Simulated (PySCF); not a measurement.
Radial density of Ra⁶³⁺ (radium, charge +63)

UHF, [Ar] 3d7, high-spin 4F determinant. Computed with PySCF 2.14 in an uncontracted even-tempered set (17 s from 18 bohr⁻², ratio 2.5; 13 p from 23 bohr⁻², ratio 2.5; 7 d from 23 bohr⁻², ratio 2.5; 4 f from 91 bohr⁻², ratio 2.7; 3 g from 140 bohr⁻², ratio 2.7), with the spin-free X2C one-electron Hamiltonian (Gaussian nucleus).

| r (bohr) | 4πr²ρ (e/bohr) | 4πr²(ρα − ρβ) |
| --- | --- | --- |
| 0.0127 | 119.6 | 0.0129 |
| 0.0213 | 110.1 | 0.1858 |
| 0.0359 | 153.9 | 1.6782 |
| 0.0604 | 137.2 | 9.1668 |
| 0.102 | 109.2 | 22.4999 |
| 0.171 | 90.50 | 14.8094 |
| 0.287 | 6.985 | 1.0850 |
| 0.483 | 0.02438 | 0.0044 |

Densities and radii are taken from the X2C orbitals without a picture-change correction, which distorts them close to the nucleus.

Spin-orbit coupling is strong in this species (close to jj coupling), so the high-spin LS determinant is a model state, not a physical level.
